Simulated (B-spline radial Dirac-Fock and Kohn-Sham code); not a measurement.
**Internal conversion coefficients of Mt at 100 keV**

Z = 109 (meitnerium), transition energy 100 keV. These are calculated numbers from an atomic code on a B-spline grid; the model is a Dirac-Hartree-Slater potential of the neutral atom with a Latter tail (no hole, which puts coefficients of high multipoles low close above an edge), finite nucleus with surface currents. The K shell is not open to conversion at this energy. Subshells that would emit electrons below 1 keV are left out.

```csv
subshell,electron energy (keV),E1,E5,M1,M2,M4
L1,64.13,0.0503,1820,18.1,194,7310
L2,65.04,0.0573,52400,3.20,20.9,969
L3,74.42,0.0394,20800,0.0426,54.4,52000
M1,90.43,0.0126,1520,4.50,57.2,4190
M2,90.89,0.0129,32800,0.902,7.26,593
M3,93.15,0.00985,8890,0.0123,17.4,22800
M4,93.87,0.00126,24400,0.00115,0.386,482
M5,94.27,0.00127,15900,0.000537,0.00958,2380
N1,97.30,0.00367,589,1.31,17.1,1450
N2,97.52,0.00363,11700,0.265,2.25,209
N3,98.16,0.00281,2910,0.00362,5.27,7490
N4,98.52,0.000407,9290,0.000391,0.137,183
N5,98.62,0.000412,5990,0.000180,0.00329,880
N6,99.09,9.56e-06,99.9,4.21e-06,7.85e-05,2.94
N7,99.12,1.10e-05,130,3.45e-06,3.46e-05,1.30
total,,0.200,199000,28.9,385,105000
```

Question: For a pure M1 transition, what fraction of decays emits a photon?

Answer: 1/(1 + α) = 0.0334 with the total α = 28.9; the total includes the outer subshells that are not listed.
